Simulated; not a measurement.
V II, 22 electrons, occupied as [Ar] 3d4.

Method: Dirac Kohn-Sham, exchange-only PBE, spin-unpolarised, spherical densities, point nucleus; open shells are shared between the two j in proportion to 2j + 1; computed with a radial shooting solver on a logarithmic mesh with Libxc functionals.

Energy parts (hartree):
| part | energy |
|---|---|
| total | -947.82028 |
| kinetic | 958.82300 |
| electron-nucleus | -2256.37409 |
| Hartree | 393.92725 |
| exchange | -44.19644 |

Orbitals (lengths in bohr, moments of r in powers of bohr; r(max) is where P^2 peaks):
1s1/2: occ. 2; eigenvalue (hartree) -197.2361; <1/r> 22.84; r(max) 0.04349; <r^4> 0.00009066; small-component weight 6.80e-03
2s1/2: occ. 2; eigenvalue (hartree) -22.19980; <1/r> 4.812; r(max) 0.2556; <r^4> 0.02217; small-component weight 1.20e-03
2p1/2: occ. 2; eigenvalue (hartree) -18.72503; <1/r> 4.750; r(max) 0.2064; <r^4> 0.01719; small-component weight 1.18e-03
2p3/2: occ. 4; eigenvalue (hartree) -18.46380; <1/r> 4.684; r(max) 0.2087; <r^4> 0.01780; small-component weight 1.17e-03
3s1/2: occ. 2; eigenvalue (hartree) -2.65862; <1/r> 1.478; r(max) 0.8213; <r^4> 1.822; small-component weight 2.48e-04
3p1/2: occ. 2; eigenvalue (hartree) -1.72429; <1/r> 1.347; r(max) 0.8437; <r^4> 2.747; small-component weight 2.14e-04
3p3/2: occ. 4; eigenvalue (hartree) -1.69433; <1/r> 1.333; r(max) 0.8504; <r^4> 2.846; small-component weight 2.11e-04
3d3/2: occ. 1.6; eigenvalue (hartree) -0.30681; <1/r> 0.8966; r(max) 0.9162; <r^4> 35.96; small-component weight 1.07e-04
3d5/2: occ. 2.4; eigenvalue (hartree) -0.30471; <1/r> 0.8926; r(max) 0.9190; <r^4> 36.72; small-component weight 1.06e-04

The highest occupied level is 3d5/2 at -8.292 eV. The density falls to 0.001 e/bohr^3 at r = 3.75 bohr.

Run on one thread of a shared host, so times are rough (Arm Neoverse N1): 0.13 s of CPU time, 0.13 s wall, 16 iterations on 2476 mesh points.
